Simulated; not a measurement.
Results of a calculation; reference values are marked as such.
The lawrencium ion Lr20+, configuration [Hg] 5f3 (the NIST ground configuration).

Code: a radial shooting solver on a logarithmic mesh with Libxc functionals. Model: scalar-relativistic Kohn-Sham, PBE, spin-polarised, spherical densities, finite nucleus; open shells are filled with parallel spins first (spin-orbit coupling, left out, can overturn this in heavy ions); Fermi nuclear charge, rms radius 5.95 fm (estimated from 0.836 A^(1/3) + 0.57 fm).

Energy parts (hartree):
| part | energy |
|---|---|
| total | -37358.5384 |
| kinetic | 46474.6562 |
| electron-nucleus | -95481.4170 |
| Hartree | 12211.0176 |
| exchange-correlation | -562.7952 |

Orbitals (lengths in bohr, moments of r in powers of bohr; r(max) is where P^2 peaks):
| orbital | occ. | eigenvalue (hartree) | r(max) |
|---|---|---|---|
| 1s down | 1 | -5667.176 | 0.006493 |
| 1s up | 1 | -5667.176 | 0.006493 |
| 2s up | 1 | -1122.654 | 0.04015 |
| 2s down | 1 | -1122.653 | 0.04015 |
| 2p up | 3 | -892.8317 | 0.03566 |
| 2p down | 3 | -892.8306 | 0.03566 |
| 3s up | 1 | -306.0081 | 0.1147 |
| 3s down | 1 | -305.9773 | 0.1147 |
| 3p up | 3 | -243.7715 | 0.1206 |
| 3p down | 3 | -243.7382 | 0.1206 |
| 3d up | 5 | -199.0022 | 0.09921 |
| 3d down | 5 | -198.9757 | 0.09921 |
| 4s up | 1 | -95.11733 | 0.2541 |
| 4s down | 1 | -95.09885 | 0.2541 |
| 4p up | 3 | -74.83932 | 0.2773 |
| 4p down | 3 | -74.82387 | 0.2774 |
| 4d up | 5 | -57.75505 | 0.2796 |
| 4d down | 5 | -57.73710 | 0.2796 |
| 4f up | 7 | -40.88152 | 0.2375 |
| 4f down | 7 | -40.85240 | 0.2376 |
| 5s up | 1 | -34.65282 | 0.5111 |
| 5s down | 1 | -34.56168 | 0.5106 |
| 5p up | 3 | -27.88104 | 0.5719 |
| 5p down | 3 | -27.76953 | 0.5713 |
| 5d up | 5 | -21.63851 | 0.6260 |
| 5d down | 5 | -21.51633 | 0.6252 |
| 6s up | 1 | -16.48040 | 0.9646 |
| 6s down | 1 | -16.37877 | 0.9657 |
| 5f up | 3 | -15.56770 | 0.6884 |
| 5f down | 0 | -15.44296 | 0.6874 |

The highest occupied level is 5f up at -423.62 eV. The density falls to 0.001 e/bohr^3 at r = 1.91 bohr. For comparison, the ionisation energy in NIST's Atomic Spectra Database is 459 eV (theoretical). In exact Kohn-Sham theory the highest level is minus the ionisation energy, but local and semilocal functionals leave it too shallow, through self-interaction and a potential that decays too fast; potentials with the right tail come closer. The spin density at the nucleus is -42.5 e/bohr^3 (1s 0.4, 2s -5.6, 3s -37.6, 4s 32.9, 5s -104.0, 6s 71.5). Summed over all electrons, <r^2> = 15.31 bohr^2, which gives a Langevin (diamagnetic) susceptibility term of -12.1 x 10^-6 cm^3/mol.

Time and hardware: the run behind this took 0.33 s (wall time) on one thread (processor not recorded).
